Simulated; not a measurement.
Consider the redistribution: `BB(C)C` + `[F][GeH2][O][SiH3]` → `[BH2][GeH2][F]` + `CB(C)O[SiH3]`.

Calculated with an electronic-structure code (gas phase, PBE0-D4/def2-TZVP geometries, no zero-point term in ΔE). CCSD(T)/CBS is the MP2 limit (def2-TZVPP, def2-QZVPP) plus CCSD(T) − MP2 in def2-TZVPP, frozen cores. DFT in def2-TZVPP. B3LYP here is the variant with VWN-RPA as its local correlation; programs differ in this. HSE06 is defined as in plane-wave codes. For Ge outer-core shells are correlated without core-valence functions, which leaves a few kJ/mol of doubt a bond. Scalar relativity is left out up to krypton. Each species was taken in one conformer, which may not be the lowest.

`BB(C)C`:

Z-matrix (Å, degrees):
```
C
B 1 1.574
H 1 1.092 2 116.2
H 1 1.101 2 105.3 3 -117.4
H 1 1.094 2 112.9 3 127.4
C 2 1.574 1 117.9 3 -157.0
B 2 1.652 1 121.0 3 23.0
H 6 1.101 2 105.3 1 85.5
H 6 1.092 2 116.2 1 -157.1
H 6 1.094 2 112.8 1 -29.7
H 7 1.202 2 122.3 1 86.1
H 7 1.202 2 122.3 1 -93.9
```

`[F][GeH2][O][SiH3]`:

```xyz
9

F     0.571    0.476    2.248
Ge    0.247   -0.921    1.272
O    -0.615   -0.348   -0.142
Si   -0.339    0.778   -1.306
H    -0.700   -1.826    2.057
H     1.612   -1.493    0.873
H    -0.859    2.102   -0.885
H     1.121    0.894   -1.579
H    -1.038    0.338   -2.538
```

`[BH2][GeH2][F]`:

Z-matrix (Å, degrees):
```
Ge
F 1 1.751
B 1 2.052 2 110.0
H 1 1.541 2 105.0 3 -122.4
H 1 1.541 2 105.0 3 122.4
H 3 1.194 1 119.1 2 -180.0
H 3 1.192 1 121.6 2 -0.0
```

`CB(C)O[SiH3]`:

Z-matrix (Å, degrees):
```
C
B 1 1.576
H 1 1.095 2 113.5
H 1 1.092 2 113.1 3 -124.2
H 1 1.098 2 108.4 3 117.9
C 2 1.568 1 122.1 3 145.2
O 2 1.368 1 120.1 3 -35.4
H 6 1.091 2 113.4 1 167.4
H 6 1.094 2 111.7 1 43.5
H 6 1.098 2 108.8 1 -72.5
Si 7 1.649 2 132.7 1 1.4
H 11 1.486 7 110.7 2 -57.9
H 11 1.486 7 110.6 2 63.0
H 11 1.481 7 107.2 2 -177.5
```

```
             level  ΔE (kcal/mol)  difference from CCSD(T)/CBS
       LDA (SPW92)          -22.4                         -1.5
            PBE-D4          -20.5                          0.4
         revPBE-D4          -20.2                          0.7
           BLYP-D4          -20.4                          0.5
         r2SCAN-D4          -19.9                          1.0
            B97M-V          -19.3                          1.6
           PBE0-D4          -20.7                          0.2
          B3LYP-D4          -20.6                          0.3
        r2SCANh-D4          -20.2                          0.7
        r2SCAN0-D4          -20.5                          0.4
          HSE06-D4          -20.7                          0.2
          BHLYP-D4          -20.5                          0.4
      CAM-B3LYP-D4          -20.8                          0.1
           ωB97X-V          -19.9                          1.0
            B2PLYP          -20.0                          0.9
          PBE-QIDH          -20.3                          0.6
               PBE          -20.2                          0.7
            revPBE          -19.4                          1.5
              BLYP          -19.9                          1.0
            r2SCAN          -19.8                          1.1
             B3LYP          -20.3                          0.6
           r2SCAN0          -20.4                          0.5
             HSE06          -20.5                          0.4
         CAM-B3LYP          -20.6                          0.3
           LC-ωPBE          -20.3                          0.6
RPA@PBE/def2-TZVPP          -21.1                         -0.2
       HF/def2-SVP          -21.8                         -0.9
      MP2/def2-SVP          -21.5                         -0.6
     CCSD/def2-SVP          -22.1                         -1.2
  CCSD(T)/def2-SVP          -22.2                         -1.3
     HF/def2-TZVPP          -19.3                          1.6
    MP2/def2-TZVPP          -20.0                          0.9
   CCSD/def2-TZVPP          -20.5                          0.4
CCSD(T)/def2-TZVPP          -20.6                          0.3
     HF/def2-QZVPP          -18.8                          2.1
    MP2/def2-QZVPP          -20.0                          0.9
SCS-MP2/def2-QZVPP          -19.5                          1.4
      HF/CBS(def2)          -18.8                          2.1
     MP2/CBS(def2)          -20.3                          0.6
    CCSD/CBS(def2)          -20.8                          0.1
       CCSD(T)/CBS          -20.9                            0
```

Largest T1 diagnostic among the species: 0.012.

Leaving LDA and LC-ωPBE aside and taking each functional with its dispersion term where it has one, the values, not all of them listed here, spread over 1.6 kcal/mol, from ωB97M-V to B97M-V. LDA lies −2.2 kcal/mol from PBE without D4. In def2-TZVPP, CCSD(T) changes the Hartree–Fock value by −1.3 kcal/mol (the triples alone add −0.1 kcal/mol) and MP2 changes it by −0.7 kcal/mol.

CCSD(T)/CBS has its own doubt, a few kJ/mol and more with outer-core shells, so smaller differences from it don't rank the levels.

Wall times of runs on species here (7 to 14 atoms): revPBE-D4/def2-TZVPP single point (4 runs), 1.6 to 4 s each on 2 to 4 threads; PBE0-D4/def2-TZVPP single point (4 runs), 2 to 6 s each on 2 to 4 threads; B3LYP-D4/def2-TZVPP single point (4 runs), 2.9 to 9.5 s each on 2 to 4 threads; HSE06-D4/def2-TZVPP single point (2 runs), 2.8 to 6.5 s each on 4 threads; wB97M-V/def2-TZVPP single point (4 runs), 8.5 to 23 s each on 2 to 4 threads; CCSD(T)/def2-TZVPP single point (4 runs), 40 s to 7.3 min each on 2 to 4 threads. They ran on Arm Neoverse V1 or Arm Neoverse V2 (where recorded). Some hosts were shared, so the times are rough. The program was a development build.
